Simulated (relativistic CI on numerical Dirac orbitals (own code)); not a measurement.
**At XXVII: sensitivity of the levels to the model**

Base calculation: Dirac-Coulomb-Breit CI, KLI orbitals optimised for each configuration, QED by a radiative potential, unscaled Slater integrals.

Configuration list (outside the closed core [Ar] 3d10): 4s²4p⁶4d¹⁰4f¹³, 4s²4p⁶4d¹⁰4f¹²5s, 4s²4p⁶4d¹⁰4f¹¹5s², 4s²4p⁶4d¹⁰4f¹²5p, 4s²4p⁶4d⁹4f¹⁴, 4s²4p⁶4d¹⁰4f¹¹5s5p, 4s²4p⁶4d¹⁰4f¹¹5p², 4s²4p⁶4d¹⁰4f¹¹5s5d, 4s²4p⁶4d¹⁰4f¹²5d, 4s²4p⁶4d¹⁰4f¹¹5p5d, 4s²4p⁵4d¹⁰4f¹⁴, 4s²4p⁶4d⁹4f¹²5s², 4s²4p⁶4d⁹4f¹³5s, 4s²4p⁶4d¹⁰4f¹²5f, 4s²4p⁶4d¹⁰4f¹²6s, 4s²4p⁶4d⁹4f¹²5s5p, 4s²4p⁶4d¹⁰4f¹¹5d², 4s²4p⁶4d¹⁰4f¹²6p, 4s²4p⁶4d⁹4f¹³5p, 4s²4p⁶4d⁹4f¹²5p², 4s²4p⁶4d¹⁰4f¹²5g, 4s4p⁶4d¹⁰4f¹⁴, 4s²4p⁶4d⁸4f¹⁴5s, 4s²4p⁶4d¹⁰4f¹²6d, 4s²4p⁵4d¹⁰4f¹²5s², 4s²4p⁶4d¹⁰4f¹²6f, 4s²4p⁶4d⁸4f¹³5s², 4s²4p⁶4d⁸4f¹⁴5p, 4s²4p⁶4d¹⁰4f¹²7s, 4s²4p⁶4d¹⁰4f¹²7p, 4s²4p⁶4d⁸4f¹⁴5d, 4s²4p⁵4d¹⁰4f¹³5s, 4s²4p⁵4d⁹4f¹⁴5s, 4s4p⁶4d¹⁰4f¹³5s. Levels of other configurations are missing.

Variants: (1) valence Slater integrals scaled by 0.9; (2) QED terms removed. Shifts of the energy above 4s²4p⁶4d¹⁰4f¹³ ²F°7/2, in cm⁻¹, for the lowest level and the first level of each name with at least 55 % of one term (blank where a level changes its place among those of its configuration and J or its character, or is not in the variant):

```
                  Level    Base    Δ(1)   Δ(2)
  4s²4p⁶4d¹⁰4f¹³ ²F°7/2       0       0      0
  4s²4p⁶4d¹⁰4f¹³ ²F°5/2   53868     -61   -204
4s²4p⁶4d¹⁰4f¹²5s ⁴H13/2  688104   +3413  -5276
 4s²4p⁶4d¹⁰4f¹²5s ⁴F9/2  701276   +2079  -5263
 4s²4p⁶4d¹⁰4f¹²5s ⁴H9/2  743123   +3248  -5469
4s²4p⁶4d¹⁰4f¹²5s ⁴H11/2  744849   +2774  -5452
 4s²4p⁶4d¹⁰4f¹²5s ⁴F7/2  752881   +2425  -5472
 4s²4p⁶4d¹⁰4f¹²5s ²F7/2  762753   +1334  -5454
 4s²4p⁶4d¹⁰4f¹²5s ⁴P1/2  793635   -5116  -5324
4s²4p⁶4d¹⁰4f¹²5s ²I13/2  807368   -3614  -5450
4s²4p⁶4d¹⁰4f¹²5s ²I11/2  807669   -3550  -5450
 4s²4p⁶4d¹⁰4f¹²5s ⁴P3/2  814490   -3328  -5470
 4s²4p⁶4d¹⁰4f¹²5s ²P1/2  824737   -4856  -5433
 4s²4p⁶4d¹⁰4f¹²5s ²S1/2  927385  -10177  -5611
```

At this charge transitions that keep the count of f electrons are usually good to a few per cent. Terms inside the open d or f shell come out 10 to 20 % too wide with unscaled integrals. Levels that differ in their count of f electrons can be misplaced by several ten thousand cm⁻¹, since the correlation energy of f electrons is missing or only estimated; rates across such gaps can be off by orders of magnitude.

Ionisation energy from one configuration of each of the two ions, the ground ones as tabulated or assumed: base 890.24 eV; valence Slater integrals scaled by 0.9 890.561 eV. The NIST ASD value (theoretical) is 860 ± 40 eV.

LS names give the leading component of a level, which can be under half, so a name can repeat, a term be missing and a line seem to break the LS rules.

Time and hardware: 3 timed runs behind this needed 23 s of wall time each, on one thread (processor not recorded).
